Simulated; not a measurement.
Correlation energies from several functionals, in hartree. Species: O+ [He] 2s2 2p3; Yb+ [Xe] 4f14 6s1; Ra [Rn] 7s2; Cs [Xe] 6s1. Calculated with a radial shooting solver on a logarithmic mesh with Libxc functionals: non-relativistic Kohn-Sham, r2SCAN, spin-polarised, spherical densities, point nucleus; meta-GGA in the generalised Kohn-Sham scheme. Every spin shell is full or empty, so the densities are truly spherical. Functionals are evaluated on that one density, not self-consistently.

| functional | O+ | Yb+ | Ra | Cs |
|---|---|---|---|---|
| PW92 | -0.45932 | -7.0718 | -9.1811 | -5.2571 |
| VWN5 | -0.46197 | -7.1016 | -9.2170 | -5.2794 |
| PZ | -0.45221 | -7.0749 | -9.1923 | -5.2578 |
| PBEsol | -0.22664 | -4.6091 | -6.0712 | -3.3410 |
| LYP | -0.20688 | -3.7083 | -4.7539 | -2.7790 |
| P86 | -0.20607 | -4.6234 | -6.1091 | -3.3569 |
| PW91 | -0.20931 | -4.4137 | -5.8205 | -3.1919 |
| OP (B88) | -0.20909 | -3.6268 | -4.6591 | -2.6985 |
| revTPSS | -0.20125 | -4.1415 | -5.4745 | -2.9927 |
| r2SCAN | -0.19026 | -4.1845 | -5.4825 | -2.9675 |
| B95 | -0.20804 | -5.0923 | -6.7565 | -3.6126 |
| Tao-Mo | -0.16180 | -4.0089 | -5.3088 | -2.8579 |

Time and hardware: 4 timed runs behind this took 0.08 to 0.29 s of wall time each, on one thread (processor not recorded).
